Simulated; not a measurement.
Reactions of AgF, SMILES `[F][Ag]`.

Calculated with an electronic-structure code (gas phase, PBE0-D4/def2-TZVP geometries, no zero-point term in ΔE). CCSD(T)/CBS adds triple-zeta CCSD(T) − MP2 to the extrapolated MP2 energy (def2 sets, frozen cores). This one scheme is used for every species, atoms too. Functionals use def2-TZVPP. No spin–orbit coupling; open shells (•) take unrestricted orbitals. Spin–orbit coupling would lower the free atoms: a little for F. def2 core potentials past Kr. Bonds to Ag, Br, I are less sure, by a few kJ/mol each and by 10 to 20 or more in all where they break to atoms, as the def2 sets lack core-valence functions. Scalar relativity is left out up to krypton. One conformer a species, not always the lowest.

```
                                                   reaction  MP2/CBS(def2) (eV)  r2SCAN-D4 (eV)
                         `[F][Ag]` + HCl → `[Cl][Ag]` + H–F               -1.32           -1.16
                         `[F][Ag]` + HBr → `[Br][Ag]` + H–F               -1.68           -1.49
                                       `[F][Ag]` → Ag• + F•                3.73            3.42
                       `[F][Ag]` + CH₃SH → `C[S][Ag]` + H–F               -1.01           -0.87
                             `[F][Ag]` + H₂ → `[AgH]` + H–F               -0.36           -0.36
`[F][Ag]` + `[SiH3]N[SiH3]` → `[SiH3][N]([SiH3])[Ag]` + H–F               -0.19            0.01
                           `[F][Ag]` + HI → `[Ag][I]` + H–F               -2.07           -1.79
          `[F][Ag]` + `FC[SiH2]I` → `[Ag][I]` + `FC[SiH2]F`               -2.40           -2.28
```

Question: Give the CCSD(T)/CBS values in the same order. (Best estimate.)

Answer: The calculation gave: -1.24, -1.59, 3.50, -0.88, -0.34, -0.06, -1.93, -2.35 eV.

Largest T1 diagnostic: 0.026, for `[AgH]`, so its coupled-cluster energy is less sure.

Wall-clock times of runs on species here (2 to 10 atoms): PBE0-D4/def2-TZVPP single point (16 runs), 0.05 to 4.3 s each; r2SCAN-D4/def2-TZVPP single point (16 runs), 0.2 to 7 s each; PBE0-D4/def2-TZVP relaxation (16 runs), 0.15 to 63 s each; PBE0-D4/def2-TZVP vibrational analysis (15 runs), 0.15 s to 2.8 min each. They ran on 2 to 4 threads of various AMD EPYC, Arm Neoverse and Intel Xeon processors (where recorded). Some hosts were shared, so the times are rough. The program was a development build.
